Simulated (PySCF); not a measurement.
H₂AlFS₂, singlet, geometry from GFN2-xTB (such geometries of metal compounds can be far from the true shape), with bond 6-5 at 2.4 times its length.

Input for PySCF:
```python
from pyscf import gto, scf, mcscf
import numpy

mol = gto.Mole()
mol.atom = '''
    Al    0.158320   -0.344807    0.062146
    F     0.943104   -1.708515    0.556843
    S     0.349079    1.394362    1.386274
    H     1.121440    0.704358    2.215857
    S    -0.995692   -0.260433   -1.790097
    H    -1.778194    2.793138   -1.271884
'''
mol.basis = 'sto-3g'
mol.charge = 0
mol.spin = 0
mol.verbose = 4
mol.build()

mf = scf.RHF(mol)
mf.kernel()
mc = mcscf.CASSCF(mf, 6, 6)
mc.fix_spin_(ss=0.0)
mc.kernel()
occ = numpy.linalg.eigvalsh(mc.fcisolver.make_rdm1(mc.ci, mc.ncas, mc.nelecas))[::-1]
ss = mc.fcisolver.spin_square(mc.ci, mc.ncas, mc.nelecas)[0]
print('natural occupations', occ.round(4), ' <S^2>', round(ss, 4))
```

Question: Estimate the SCF-reference HOMO-LUMO gap that CASSCF(6,6)/STO-3G (PySCF) returns for this input.

Answer: 5.55 eV

Question: Estimate the natural occupations of the active orbitals that CASSCF(6,6)/STO-3G returns for this input.

Answer: 1.99, 1.97, 1.13, 0.87, 0.03, 0.01

Question: What number of basis functions does CASSCF(6,6)/STO-3G give?

Answer: 34

Question: What SCF-reference Mulliken (on the basis functions themselves) charges in atom order does CASSCF(6,6)/STO-3G give?

Answer: Al1 0.82, F2 -0.36, S3 -0.17, H4 -0.06, S5 -0.14, H6 -0.08

Question: What SCF-reference HOMO energy does CASSCF(6,6)/STO-3G give?

Answer: -4.42 eV
